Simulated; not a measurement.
Worked example: BH2(CH3) + Sn(CH3)3I → BH(CH3)I + SnH(CH3)3

Species: BH2(CH3), singlet; Sn(CH3)3I (iodotrimethylstannane), singlet; BH(CH3)I, singlet; SnH(CH3)3, singlet. The partners trade H for I: B–H and Sn–I bonds give way to B–I and Sn–H.

Shapes, held fixed at every level: PBE0-D4/def2-TZVP. Programs: an electronic-structure code. The zero-point and thermal change to 298 K, harmonic and unscaled (PBE0-D4/def2-TZVP), is -4.7 kJ/mol.

At CCSD(T)/def2-TZVPP; 1 Eh = 2625.50 kJ/mol:

```
  species  energy (Eh)
 BH2(CH3)   -65.797563
Sn(CH3)3I  -630.377348
 BH(CH3)I  -362.386138
SnH(CH3)3  -333.771268
```

Q: Work out ΔH(298 K) of the reaction at this level.

A: 
1. Products less reactants: (-362.386138) + (-333.771268) − [(-65.797563) + (-630.377348)] = 0.017505 Eh = +46.0 kJ/mol.
2. With the thermal change: +46.0 + (-4.7) = +41.3 kJ/mol.

Other levels give +29.2 (SPW92/def2-TZVPP) to +62.3 kJ/mol (HF/def2-SVP). No measured value is set beside it here. For atoms past krypton def2 sets carry core potentials with scalar relativity. Outer-core shells of I, Sn are correlated, in sets that cover them unevenly.

Run times: 24 timed runs behind this (inputs of 7 to 14 atoms) took 0.71 s to 4.2 min of wall time each (median 7 s), on 2 to 4 threads of AMD EPYC 7R13 (where recorded), plus one NVIDIA H100 GPU for 6 of the runs. Some hosts and some GPUs were shared, and the program was a development build.
